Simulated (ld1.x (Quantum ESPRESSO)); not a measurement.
## Pseudopotential generation for iron (Fe): RRKJ, LDA (PZ), scalar-relativistic.

The input file (ld1.x (Quantum ESPRESSO) 7.5):

```
&input
   title='Fe', zed=26., rel=1, dft='PZ', iswitch=3,
   config='[Ar] 3d6 4s2 4p0',
   nld=3, rlderiv=3.20, eminld=-3.0, emaxld=5.0, deld=0.02
 /
 &inputp
   pseudotype=2, tm=.false., rho0=0.02, lloc=1,
   nlcc=.true., rcore=0.90,
   file_pseudopw='Fe.UPF', file_wfcaegen='ae.wfc', file_wfcncgen='nc.wfc', file_beta='beta', file_chi='chi'
 /
3
4S  1  0   2.00   0.00  1.70  1.70  0.0
3D  3  2   6.00   0.00  0.90  0.90  0.0
4P  2  1   0.00   0.00  2.95  2.95  0.0
 &test
   configts(1)='3d6 4s2 4p0'
 /
```

Command:

```bash
ld1.x < Fe.in > Fe.out
```

Resulting log (shortened: banner, matrices, multipoles, cross overlaps and the repeated all-electron block are left out):

```
[... start of the log left out ...]

     normalization and overlap integrals

     s(1S/1S) =  1.000000  <r> =   0.0586  <r2> =    0.0046  r(max) =   0.0385
     s(2S/2S) =  1.000000  <r> =   0.2676  <r2> =    0.0845  r(max) =   0.2241
     s(2P/2P) =  1.000000  <r> =   0.2358  <r2> =    0.0684  r(max) =   0.1790
     s(3S/3S) =  1.000000  <r> =   0.8122  <r2> =    0.7625  r(max) =   0.6990
     s(3P/3P) =  1.000000  <r> =   0.8587  <r2> =    0.8715  r(max) =   0.7167
     s(3D/3D) =  1.000000  <r> =   1.1407  <r2> =    1.7632  r(max) =   0.7078
     s(4S/4S) =  1.000000  <r> =   2.9632  <r2> =   10.2249  r(max) =   2.3795
     s(4P/4P) =  1.000000  <r> =   4.3255  <r2> =   22.4724  r(max) =   3.2933

     ------------------------ End of All-electron run ------------------------

     --------------------- Generating NC pseudopotential ---------------------

      Generating local pot.: lloc=1, matching radius rcloc =   2.9500

      Computing core charge for nlcc:

       r > 0.91 : true rho core
       r < 0.91 : rho core = a sin(br)/r    a=  14.91  b=   2.67

      Integrated core pseudo-charge :   8.19
     Message from routine compute phi:
     negative determinant

      ld=   0.772656 f2ae  0.846545 faenor  0.108413
           0        1192        1191   101.18023808842840

 %%%%%%%%%%%%%%%%%%%%%%%%%%%%%%%%%%%%%%%%%%%%%%%%%%%%%%%%%%%%%%%%%%%%%%%%%%%%%%
     Error in routine compute_chi (1):
     n is too large
 %%%%%%%%%%%%%%%%%%%%%%%%%%%%%%%%%%%%%%%%%%%%%%%%%%%%%%%%%%%%%%%%%%%%%%%%%%%%%%

     stopping ...
```

The run stopped because the Bessel-function wave could not be built (negative determinant in compute_phi), and the routine for χ then failed on it.

The run took about 0.08 s on one core of a shared server CPU.
